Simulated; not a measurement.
The numbers below are computed, except where a source is named.
Kinetic energies: the exact non-interacting value of the Kohn-Sham orbitals and orbital-free approximations, as 100 (|E| - |E exact|)/|E exact|, negative where the magnitude is too small. Species: He+ 1s1; Zr12+ [Ar] 3d10; O+ [He] 2s2 2p3; Ne [Ne]. Level of theory: non-relativistic Kohn-Sham, r2SCAN, spin-polarised, spherical densities, point nucleus; meta-GGA in the generalised Kohn-Sham scheme (a radial shooting solver on a logarithmic mesh with Libxc functionals). Every spin shell is full or empty, so the densities are truly spherical. Functionals are evaluated on that one density, not self-consistently.

| functional | He+ | Zr12+ | O+ | Ne |
|---|---|---|---|---|
| exact (hartree) | 2.00016 | 3492.95 | 74.3980 | 128.640 |
| Thomas-Fermi | -8.41 | -5.68 | -8.84 | -8.48 |
| von Weizsacker | 0.00 | -54.46 | -21.28 | -29.70 |
| TF + vW | +91.59 | +39.85 | +69.89 | +61.82 |
| TF + vW/9 | +2.70 | -0.62 | -0.09 | -0.67 |
| TF + vW/5 | +11.59 | +3.43 | +6.91 | +5.58 |
| LC94 | +2.21 | +0.12 | +0.22 | -0.10 |
| APBEK | +2.05 | +0.18 | +0.30 | +0.04 |
| revAPBEK | +2.95 | +0.39 | +0.91 | +0.51 |
| Perdew 92 | +2.72 | -0.61 | -0.07 | -0.66 |
| Thakkar | +2.41 | -0.43 | +0.27 | -0.14 |
| LKT | +62.51 | +21.54 | +43.55 | +36.69 |
| PG1 | +55.18 | +17.08 | +36.78 | +30.17 |
| DePristo-Kress | +2.84 | -0.01 | -0.52 | -0.35 |

Time and hardware: 4 timed runs behind this took 0.03 to 0.09 s of wall time each, on one thread (processor not recorded).
